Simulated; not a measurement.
A set of 12 reactions (ligand exchange), with CCSD(T)/CBS values in kJ/mol:

```json
{"reaction": "`C=N[SiH2]S` + H₂S → `S[SiH2]S` + `C=N`", "ΔE": "-18.5"}
{"reaction": "`[SiH3]O[CH2][ZnH]` + `BNC` → `B[N](C)[ZnH]` + `CO[SiH3]`", "ΔE": "-54.8"}
{"reaction": "`C[N](C)[GaH][BH]Br` + CH₃NH₂ → `CNBBr` + `C[N](C)[GaH2]`", "ΔE": "-160.6"}
{"reaction": "`[OH][GeH2][SiH](O)O` + `O[SiH](O)F` → `O[SiH](O)O[SiH](O)F` + `[OH][GeH3]`", "ΔE": "-131.4"}
{"reaction": "`C[CH](C)[SbH2]` + `C=C=N` → `C=C=[N][SbH2]` + `CCC`", "ΔE": "-30.7"}
{"reaction": "`[NH]=[Nb]([Cl])([Cl])[Cl]` + NH₃ → `[NH]=[Nb]([NH2])([Cl])[Cl]` + HCl", "ΔE": "56.7"}
{"reaction": "`C[SiH2][O][ZnH]` + H–F → `F[SiH2][O][ZnH]` + CH₄", "ΔE": "-162.4"}
{"reaction": "`CC(S)BO` + `[NH2][GaH2]` → `OB[NH][GaH2]` + `CCS`", "ΔE": "-95.6"}
{"reaction": "`BC[SiH2]O` + `C=C=N` → `BC[SiH2]N=C=C` + H₂O", "ΔE": "20.6"}
{"reaction": "`C[SiH2]F` + H₂Se → `F[SiH2][SeH]` + CH₄", "ΔE": "-66.3"}
{"reaction": "`CCBS` + `O[SiH2]F` → `F[SiH2]OBS` + `CC`", "ΔE": "-115.6"}
{"reaction": "`NB(F)[O][GeH3]` + `[NH2][GeH2][F]` → `[F][GeH2][NH][GeH3]` + `NB(O)F`", "ΔE": "26.3"}
```

Gas-phase electronic energies from the program, PBE0-D4/def2-TZVP geometries. CBS: MP2 limit from def2 TZ/QZ plus the TZ coupled-cluster correction, frozen cores. This one scheme is used for every species. Functionals use def2-TZVPP. B3LYP here is the variant with VWN-RPA as its local correlation; programs differ in this. Elements past krypton have def2 core potentials. For Br, Ga, Ge, Nb, Sb, Se outer-core shells are correlated without core-valence functions, which leaves a few kJ/mol of doubt a bond. Scalar relativity is left out up to krypton. Each species was taken in one conformer, which may not be the lowest. Close contacts that the SMILES don't draw, and that count in the energies: Ga···O 2.21 Å in `OB[NH][GaH2]`.

Q: Give the mean, mean absolute and largest difference (level minus CCSD(T)/CBS, kJ/mol) for: PBE-D4, r2SCAN-D4, B3LYP-D4, ωB97X-V, ωB97M-V, B2PLYP, PBE, PBE0, HF/def2-TZVPP, MP2/def2-TZVPP, SCS-MP2/def2-TZVPP, HF/def2-QZVPP, MP2/def2-QZVPP, HF/CBS(def2). (Estimate.)

A: Computed: 
| level | mean | mean absolute | largest |
| --- | --- | --- | --- |
| PBE-D4 | 4.2 | 5.9 | 24.7 |
| r2SCAN-D4 | -0.5 | 3.4 | -7.2 |
| B3LYP-D4 | -1.0 | 4.6 | -10.3 |
| ωB97X-V | -0.4 | 3.9 | -8.8 |
| ωB97M-V | -0.3 | 3.7 | -11.9 |
| B2PLYP | -1.7 | 5.3 | -12.9 |
| PBE | 4.3 | 6.5 | 25.5 |
| PBE0 | 1.5 | 4.4 | 13.9 |
| HF/def2-TZVPP | -8.0 | 14.2 | -29.9 |
| MP2/def2-TZVPP | -1.7 | 3.5 | -9.8 |
| SCS-MP2/def2-TZVPP | -2.5 | 5.0 | -8.8 |
| HF/def2-QZVPP | -8.5 | 15.2 | -33.6 |
| MP2/def2-QZVPP | -1.6 | 3.4 | 9.1 |
| HF/CBS(def2) | -8.6 | 15.3 | -34.2 |

The largest T1 diagnostic in the set is 0.020, for `[NH]=[Nb]([NH2])([Cl])[Cl]` (customary mark 0.02).

CCSD(T)/CBS is a level of theory with its own doubt, and the functionals carry their triple-zeta basis error, so these figures describe this set and don't rank the functionals.

Wall-clock times of runs on species here (2 to 14 atoms): PBE-D4/def2-TZVPP single point (46 runs), 0.2 to 9.5 s each on 2 to 4 threads, plus one NVIDIA H100 GPU for 2 of the runs; B3LYP-D4/def2-TZVPP single point (46 runs), 0.25 to 13 s each on 2 to 4 threads, plus one NVIDIA H100 GPU for 2 of the runs; B97M-V/def2-TZVPP single point (39 runs), 0.45 to 13 s each on 2 to 4 threads, plus one NVIDIA H100 GPU for one of the runs; wB97M-V/def2-TZVPP single point (46 runs), 0.55 to 19 s each on 2 to 4 threads, plus one NVIDIA H100 GPU for 2 of the runs; MP2/def2-QZVPP single point (26 runs), 4.6 to 41 s each on 2 to 4 threads, plus one NVIDIA H100 GPU for 4 of the runs; PBE0-D4/def2-TZVP vibrational analysis (39 runs), 0.8 s to 4.3 min each on 2 to 4 threads, plus one NVIDIA H100 GPU for 3 of the runs. They ran on various AMD EPYC, Arm Neoverse and Intel Xeon processors (where recorded). Some hosts and some GPUs were shared, so the times are rough. The program was a development build.
